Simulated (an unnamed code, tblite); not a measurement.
Removing and adding an electron: Ru(C5H4Me)(CO)2(SiH3) (C8H10O2RuSi). The state is a singlet with charge 0. Geometry: PBE0-D4/def2-SVP. The unnamed code, gas phase; energy differences of separate SCF runs; the oxidised species was run as a doublet alone; the reduced species was run as a doublet alone.

```xyz
22

Ru    0.6305    0.2363   -0.1490
C    -1.6414    0.3249    0.0370
C    -2.4465    1.4066    0.6779
C    -1.2982    0.2232   -1.3378
C    -0.6004   -1.0136   -1.5469
C    -0.5268   -1.6880   -0.2969
C    -1.1412   -0.8586    0.6859
H    -2.1415    1.5715    1.7206
H    -3.5148    1.1353    0.6789
H    -2.3414    2.3565    0.1363
H    -1.5402    0.9568   -2.1061
H    -0.2245   -1.3865   -2.4981
H    -0.0824   -2.6673   -0.1218
H    -1.2582   -1.1010    1.7413
C     1.1292    1.3545    1.2447
O     1.4001    2.0407    2.1256
C     1.8047    1.0795   -1.3137
O     2.5055    1.5966   -2.0632
Si    2.4948   -1.1279    0.4815
H     2.8253   -2.1438   -0.5777
H     2.1995   -1.9137    1.7288
H     3.7679   -0.3820    0.7526
```

In the def2 sets Ru takes a core potential; there is no spin–orbit coupling. The xTB rows come from tblite. HOMO above LUMO, or a gap near zero within one spin, warns that the state may not be the lowest or that an electron is smeared out.

Estimate orbital energies and vertical ionisation energies and electron affinities at: GFN1-xTB; GFN2-xTB; PBE-D4/def2-TZVP; r2SCAN-D4/def2-TZVP; PBE0-D4/def2-TZVP.


```csv
level,−HOMO (eV),vertical IE (eV),−LUMO (eV),vertical EA (eV),HOMO–LUMO gap (eV),IE − EA (eV),remarks
GFN1-xTB,11.22,13.44,8.01,5.55,3.20,7.89,–
GFN2-xTB,9.93,12.41,7.02,4.34,2.91,8.07,–
PBE-D4/def2-TZVP,5.73,8.08,1.81,-0.40,3.92,8.48,"HOMO above zero (-1 doublet), gap within one spin near zero (-1 doublet)"
r2SCAN-D4/def2-TZVP,5.90,8.13,1.63,-0.53,4.27,8.66,HOMO above zero (-1 doublet)
PBE0-D4/def2-TZVP,6.71,8.24,0.81,-0.57,5.91,8.81,HOMO above zero (-1 doublet)
```

   A HOMO above zero means that the electron is unbound at that level or that self-interaction error raises the level; the energy of removing that electron tells which. Raw xTB energy differences between charge states are shifted by several eV; the methods need an empirical correction for them. Sets without diffuse functions give affinities that are too small. A negative affinity means that the extra electron isn't bound; its size then hangs on the basis.

Wall times with 22 atoms in the input: PBE-D4/def2-TZVP single point in the unnamed code (3 runs), 10 to 37 s each on 4 threads; r2SCAN-D4/def2-TZVP single point in the unnamed code (3 runs), 19 s to 2.6 min each on 4 threads; PBE0-D4/def2-TZVP single point in the unnamed code (3 runs), 22 to 93 s each on 4 threads. They ran on Arm Neoverse V2. The times give a sense of scale, and aren't a controlled comparison. The hosts were shared, and the unnamed code was a development build.
